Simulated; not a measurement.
Consider the redistribution: `O=C=[N][Hf]([OH])([OH])[F]` + `BN` → `[NH2][Hf]([OH])([OH])[F]` + `BN=C=O`.

Calculated with an electronic-structure code (gas phase, PBE0-D4/def2-TZVP geometries, no zero-point term in ΔE). CBS: MP2 limit from def2 TZ/QZ plus the TZ coupled-cluster correction, frozen cores. This one scheme is used for every species. Functionals use def2-TZVPP. B3LYP here is the variant with VWN-RPA as its local correlation; programs differ in this. def2 core potentials past Kr. For Hf outer-core shells are correlated without core-valence functions, which leaves a few kJ/mol of doubt a bond. Each species was taken in one conformer, which may not be the lowest.

| level | ΔE (eV) |
| --- | --- |
| PBE-D4 | 1.14 |
| r2SCAN | 1.17 |
| B3LYP | 1.16 |
| HF/def2-TZVPP | 1.23 |

**Question.** What does CCSD(T)/CBS give? (An estimate is asked.)

**Answer.** Computed: +1.18 eV. The listed levels differ from it by -0.04, -0.01, -0.02, 0.05 eV.

Largest T1 diagnostic among the species: 0.017.

From PBE to PBE0 (25 % exact exchange), in def2-TZVPP and without D4, ΔE moves by +0.03 eV.

CCSD(T)/CBS has its own doubt, a few kJ/mol and more with outer-core shells, so smaller differences from it don't rank the levels.

Wall times of runs on species here (6 to 9 atoms): PBE-D4/def2-TZVPP single point (4 runs), 0.7 to 6 s each on 2 threads; PBE0-D4/def2-TZVP relaxation (4 runs), 3.3 to 48 s each on 2 threads, plus one NVIDIA H100 GPU for 2 of the runs. The processor was AMD EPYC 7R13 (where recorded). Some hosts and some GPUs were shared, so the times are rough. The program was a development build.
